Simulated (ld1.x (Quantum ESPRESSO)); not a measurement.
Sb: PAW pseudisation with PBE, scalar-relativistic reference atom.

| Item | Value |
| --- | --- |
| Element | Sb (Z = 51) |
| Generator | ld1.x (Quantum ESPRESSO) 7.5 |
| Type | PAW |
| Functional | PBE |
| Relativity | scalar-relativistic |
| Frozen core | [Kr] |
| Valence charge | 15 |
| Reference configuration | 4d10 5s2 5p2 (charge +1) |
| Partial waves | 5s (bound): rcut 1.40, rcutus 1.70 bohr; 5s channel at 0.05 Ry: rcut 1.40, rcutus 1.70 bohr; 5p (bound): rcut 1.65, rcutus 1.90 bohr; 5p channel at -0.4 Ry: rcut 1.65, rcutus 1.90 bohr; 4d (bound): rcut 0.90, rcutus 1.20 bohr; 4d channel at -2.3 Ry: rcut 0.90, rcutus 1.20 bohr |
| Local potential | all-electron potential smoothed inside 1.85 bohr (lloc = -1) |
| Core correction | a·sin(br)/r model core inside 1.15 bohr |
| Augmentation charge | BESSEL, radius 0.65 bohr |

All-electron outer shells of the reference configuration (PBE, scalar-relativistic, ld1.x):

```csv
shell,level (eV),outermost node (bohr),outermost maximum (bohr)
4p,-110.31,0.39,0.76
4d,-42.01,0.38,0.84
5s,-20.64,0.95,1.88
5p,-11.99,1.04,2.24
```

Task: Is a potential produced?

Result: No. ld1.x (Quantum ESPRESSO) 7.5 stopped with "run_pseudo: Errors in PS-KS equation": the pseudo-atom solver did not find the valence states with the expected number of nodes, which is the usual sign of a ghost state. Before that it printed "Warning: n=1, l=0 expected 0 nodes, found 1".

The run behind this lasted 1.5 s of wall time on one thread (processor not recorded).
